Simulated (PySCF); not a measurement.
## The 36-electron isoelectronic series, spin-free X2C

All values are computed (PySCF 2.14, energy differences of UHF-based or UKS calculations, no spin-orbit coupling). Each ion has its own even-tempered basis scaled to its charge (17s14p7d4f4g for the first); frozen: [Ne]. Ionisation energies in eV, correlation energies of the ion in mhartree.

```json
{"ion": "Md⁶⁵⁺", "configuration": "[Kr] (1S)", "UHF": "4861.2", "LDA": "4862.8", "PBE": "4862.1", "PBE0": "4862.4", "r2SCAN": "4863.2", "MP2 (outer shells)": "4862.9", "E_corr MP2": "-1351.1", "NIST (with spin-orbit, Breit and QED)": "4720 ± 30 (t)"}
{"ion": "Lr⁶⁷⁺", "configuration": "[Kr] (1S)", "UHF": "5146.3", "LDA": "5147.9", "PBE": "5147.2", "PBE0": "5147.5", "r2SCAN": "5148.4", "MP2 (outer shells)": "5148.1", "E_corr MP2": "-1361.6", "NIST (with spin-orbit, Breit and QED)": "4990 ± 40 (t)"}
{"ion": "Rf⁶⁸⁺", "configuration": "[Kr] (1S)", "UHF": "5292.7", "LDA": "5294.3", "PBE": "5293.6", "PBE0": "5293.9", "r2SCAN": "5294.8", "MP2 (outer shells)": "5294.5", "E_corr MP2": "-1363.3", "NIST (with spin-orbit, Breit and QED)": "5130 ± 50 (t)"}
{"ion": "Db⁶⁹⁺", "configuration": "[Kr] (1S)", "UHF": "5440.2", "LDA": "5441.7", "PBE": "5441.0", "PBE0": "5441.3", "r2SCAN": "5442.2", "MP2 (outer shells)": "5442.0", "E_corr MP2": "-1363.3", "NIST (with spin-orbit, Breit and QED)": "5260 ± 50 (t)"}
{"ion": "Sg⁷⁰⁺", "configuration": "[Kr] (1S)", "UHF": "5591.7", "LDA": "5593.3", "PBE": "5592.6", "PBE0": "5592.9", "r2SCAN": "5593.8", "MP2 (outer shells)": "5593.5", "E_corr MP2": "-1364.0", "NIST (with spin-orbit, Breit and QED)": "5410 ± 60 (t)"}
{"ion": "Bh⁷¹⁺", "configuration": "[Kr] (1S)", "UHF": "5743.8", "LDA": "5745.3", "PBE": "5744.6", "PBE0": "5745.0", "r2SCAN": "5745.9", "MP2 (outer shells)": "5745.7", "E_corr MP2": "-1371.9", "NIST (with spin-orbit, Breit and QED)": "5550 ± 60 (t)"}
{"ion": "Hs⁷²⁺", "configuration": "[Kr] (1S)", "UHF": "5900.1", "LDA": "5901.6", "PBE": "5901.0", "PBE0": "5901.3", "r2SCAN": "5902.3", "MP2 (outer shells)": "5902.0", "E_corr MP2": "-1371.8", "NIST (with spin-orbit, Breit and QED)": "5700 ± 70 (t)"}
{"ion": "Mt⁷³⁺", "configuration": "[Kr] (1S)", "UHF": "6057.0", "LDA": "6058.5", "PBE": "6057.8", "PBE0": "6058.1", "r2SCAN": "6059.1", "MP2 (outer shells)": "6058.8", "E_corr MP2": "-1375.3", "NIST (with spin-orbit, Breit and QED)": "5840 ± 90 (t)"}
{"ion": "Ds⁷⁴⁺", "configuration": "[Kr] (1S)", "UHF": "6217.7", "LDA": "6219.2", "PBE": "6218.5", "PBE0": "6218.8", "r2SCAN": "6219.8", "MP2 (outer shells)": "6219.6", "E_corr MP2": "-1378.2", "NIST (with spin-orbit, Breit and QED)": "5990 ± 90 (t)"}
```

**Question.** Interpolate the row of No⁶⁶⁺.

**Answer.** configuration [Kr] (1S); UHF 5003.0; LDA 5004.6; PBE 5003.9; PBE0 5004.2; r2SCAN 5005.1; MP2 (outer shells) 5004.8; E_corr MP2 -1359.0; NIST (with spin-orbit, Breit and QED) 4850 ± 40 (t).

Each ion has its own basis, which adds noise of up to about 0.1 % along the series.

NIST values marked (s) are semi-empirical, (t) theoretical. Open shells are high-spin determinants of the terms that Hund's rules give.

Spin-orbit coupling of the open shells is absent from the calculated values and included in NIST's; it grows fast with Z.
